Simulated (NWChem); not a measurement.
Molecule: BPH₆; SMILES of its parts B.P

```xyz
8

B      0.0000     0.0000    -1.3637
H      0.7627     0.9071    -1.6541
H      0.4043    -1.1141    -1.6541
H     -1.1670     0.2069    -1.6541
P      0.0000     0.0000     0.5579
H      1.2305    -0.2182     1.2255
H     -0.8042    -0.9566     1.2255
H     -0.4263     1.1748     1.2255
```
Atoms are numbered in this order, from 1.

Program: NWChem. Pople sets run with spherical d functions. Structure relaxed at the PBE0/def2-SVP level. Core excitations by TDA in a window of 1s orbitals, non-relativistic and unshifted: absolute energies depend strongly on the exact-exchange share.

Task: Estimate the computed values for P K edge, PBE0/6-311G**. Quantities: first 1s excitation (eV); dipole oscillator strength of the first; first state with f > 0.002 (eV); dipole oscillator strength of that state.

Result: 
```
Item                                       Value
----------------------------------------  ------
first 1s excitation (eV)                  2100.2
dipole oscillator strength of the first   0.0045
first state with f > 0.002 (eV)           2100.2
dipole oscillator strength of that state  0.0045
```
